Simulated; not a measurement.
Two structures, one formula

The two ends of one reaction step of C2H6BF, closed shell (PBE0-D4/def2-TZVP).

A:

```
10
angstrom
B 0.5277 0.1147 -0.1301
F 1.7979 0.3910 -0.4444
C -0.5276 0.1665 -1.2815
H -0.0924 -0.0150 -2.2663
C 0.2126 -0.2353 1.3598
H -1.3670 -0.5130 -1.1195
H -0.9526 1.1791 -1.3024
H 0.2602 -1.3275 1.4661
H -0.7969 0.0551 1.6588
H 0.9379 0.1843 2.0596
```

B:

B1  (-0.485, 0.074, 0.201)
F2  (1.895, -0.163, -1.734)
C3  (-0.885, 0.459, -1.068)
H4  (1.000, 0.032, -1.489)
C5  (0.047, -0.346, 1.558)
H6  (-1.351, -0.234, -1.763)
H7  (-0.876, 1.496, -1.390)
H8  (0.611, -1.280, 1.472)
H9  (-0.723, -0.453, 2.323)
H10  (0.766, 0.414, 1.890)
(Å)

Basis: def2-TZVPP; cores frozen in the correlated methods. B3LYP uses VWN-RPA correlation.

(1) Which structure is lower at CCSD(T), and by how much? (Judge from chemistry; the value comes from the calculation.)

T1 diagnostic: at most 0.012.

## Answers

(1) By the calculation: A, by 309.8 kJ/mol (electronic energy, against the other). By their contacts, A is C₂H₆BF ([CH3][B]([CH3])[F]) and B is a complex of C₂H₅B ([CH2][B][CH3]) + HF.

All methods give the same order:

| method | E(B) − E(A) (kJ/mol) |
| --- | --- |
| SPW92 | 306.4 |
| PBE-D4 | 291.2 |
| BLYP-D4 | 283.8 |
| r2SCAN-D4 | 307.9 |
| B97M-V | 310.5 |
| PBE0-D4 | 307.0 |
| B3LYP-D4 | 298.5 |
| r2SCAN0-D4 | 316.9 |
| BHLYP-D4 | 317.6 |
| CAM-B3LYP-D4 | 311.3 |
| wB97X-V | 316.9 |
| wB97M-V | 307.5 |
| B2PLYP | 305.3 |
| PBE-QIDH | 318.8 |
| RPA on PBE | 309.1 |
| HF | 329.2 |
| MP2 | 310.1 |
| CCSD | 314.3 |
| CCSD(T) | 309.8 |

Labels in which every atom is bracketed show which atoms are joined, not bond orders.

For scale, one of the runs: CCSD(T)/def2-TZVPP, 208 basis functions, launched by `dft run in.yaml --threads 4 --pin off --events-out ev --progress --plain --max-ram 9574MiB`. The run took 24 s on 4 CPU threads of an Intel Xeon Platinum 8375C (shared host), with 3 GiB of host memory at its peak.
